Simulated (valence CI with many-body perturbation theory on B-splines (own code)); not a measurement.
# Fr LXXXIII in brief

Computed by relativistic CI+MBPT: three valence electrons over a frozen Dirac-Fock core [He], radial functions for each j: 9 s, 9 p, 8 d, 6 f, 3 g, 1 h, with the one-electron correlation potential Σ1 (screened to all orders), the two-electron term Σ2, the three-electron term Σ3, Breit, model QED; selected single and double excitations, second order for the rest, scaled by the run's own slope (own B-spline code, finite nucleus).

The last digits are not significant, and no measured levels were compared; by estimate large intervals hold to a few tenths of a per cent, small ones and those within an open d or f shell to about a per cent.

Levels are named by their leading jj configuration (3d3/2^4 stands for four electrons in 3d with j = 3/2), which in mixed levels can hold well under half, so a name can repeat and another be missing.

Rates and lifetimes use the calculated energies. Strong lines usually hold to 10 to 20 %, long lifetimes can be off by a factor of two.

Q: What is the ground level?

A: (2s^2 2p1/2) J=1/2, composition 100 % 2s2.2p 2P°, g = 0.592.

Q: Name the longest-lived excited levels whose lifetime is computed, and their main decay.

A: (2s 2p1/2 2p3/2) J=5/2 at 3418 eV lives 67.5 ps, mostly by E1 to (2s^2 2p3/2) J=3/2; (2s 2p1/2^2) J=1/2 at 364 eV lives 24.6 ps, mostly by E1 to (2s^2 2p1/2) J=1/2; (2s^2 2p3/2) J=3/2 at 3116 eV lives 2.54 ps, mostly by E1 to (2s 2p1/2^2) J=1/2.

Q: How well does LS coupling describe the low levels?

A: Among the lowest 20 levels the leading LS term, summed over configurations, holds 76 % on average. For single configurations the figures are 75 % in LS and 100 % in jj coupling. Terms mix most in the J = 1/2 level at 364 eV, where the leading one holds 47 %.

Q: Among levels below 17690 eV, which E1 lines absorb most strongly from the ground level?

A: to (2s^2 3d3/2) J=3/2 at 0.07384 nm, f = 0.517; to (2s 2p1/2 2p3/2) J=3/2 at 0.3528 nm, f = 0.234; to (2s 2p1/2 3p1/2) J=3/2 at 0.07721 nm, f = 0.189.

Q: What is the ionisation energy?

A: 27582 eV; NIST lists 27590 ± 170 eV (theoretical).

Q: Where does the other parity begin?

A: At (2s 2p1/2^2) J=1/2, 364 eV.

Q: What are the static dipole polarisabilities of the lowest levels?

A: (2s^2 2p1/2) J=1/2 6.51e-05 bohr³, of which the core gives 9.77e-08.

Run time: the calculation behind this took 10 s on one thread of Arm Neoverse V1. The host was shared with other jobs.
